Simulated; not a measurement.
Values are calculated unless marked as measured or tabulated.
Neutral hassium, 108 electrons, occupied as [Hg] 5f14 6p5.5 6d6.5 7s2 (fractional occupations, a model configuration).

Code: a radial shooting solver on a logarithmic mesh with Libxc functionals. Model: Dirac Kohn-Sham, PBEsol, spin-unpolarised, spherical densities, finite nucleus; open shells are shared between the two j in proportion to 2j + 1; Fermi nuclear charge, rms radius 5.97 fm (estimated from 0.836 A^(1/3) + 0.57 fm).

Energy parts (eV):
total: -1166025.86
kinetic: 1600560.78
electron-nucleus: -3170313.44
Hartree: 421219.65
exchange-correlation: -17492.85

Orbitals (lengths in bohr, moments of r in powers of bohr):
orbital,occ.,eigenvalue (eV),<1/r>,small-component weight
1s1/2,2,-173422.0,169.8,1.87e-01
2s1/2,2,-34613.57,44.89,4.58e-02
2p1/2,2,-33667.85,45.28,4.64e-02
2p3/2,4,-24840.46,27.52,3.59e-02
3s1/2,2,-9171.688,15.88,1.61e-02
3p1/2,2,-8713.943,15.89,1.61e-02
3p3/2,4,-6597.919,11.16,1.30e-02
3d3/2,4,-5878.413,11.06,1.29e-02
3d5/2,6,-5500.204,10.30,1.22e-02
4s1/2,2,-2558.777,6.782,6.19e-03
4p1/2,2,-2337.793,6.698,6.11e-03
4p3/2,4,-1743.967,5.084,4.91e-03
4d3/2,4,-1398.184,4.917,4.68e-03
4d5/2,6,-1298.598,4.646,4.43e-03
4f5/2,6,-843.5974,4.427,4.08e-03
4f7/2,8,-814.7627,4.326,3.97e-03
5s1/2,2,-634.6419,3.120,2.28e-03
5p1/2,2,-538.1387,3.015,2.18e-03
5p3/2,4,-373.2457,2.388,1.70e-03
5d3/2,4,-232.3771,2.179,1.46e-03
5d5/2,6,-208.5772,2.067,1.36e-03
5f5/2,6,-46.1202,1.651,9.14e-04
5f7/2,8,-41.6137,1.606,8.75e-04
6s1/2,2,-104.9683,1.349,6.26e-04
6p1/2,1.83333,-72.4248,1.233,5.34e-04
6p3/2,3.66667,-41.6760,0.9606,3.58e-04
6d3/2,2.6,-6.8601,0.6677,1.73e-04
6d5/2,3.9,-4.8580,0.6098,1.44e-04
7s1/2,2,-7.8844,0.4625,8.21e-05
7p1/2,0,-2.4748,0.3456,4.33e-05

The highest occupied level is 6d5/2 at -4.858 eV. Summed over all electrons, <r^2> = 83.55 bohr^2, which gives a Langevin (diamagnetic) susceptibility term of -66.2 x 10^-6 cm^3/mol. The electron density at the nucleus is 2.456e+07 e/bohr^3.

Time and hardware: the run behind this took 0.31 s of wall time on one thread (processor not recorded).
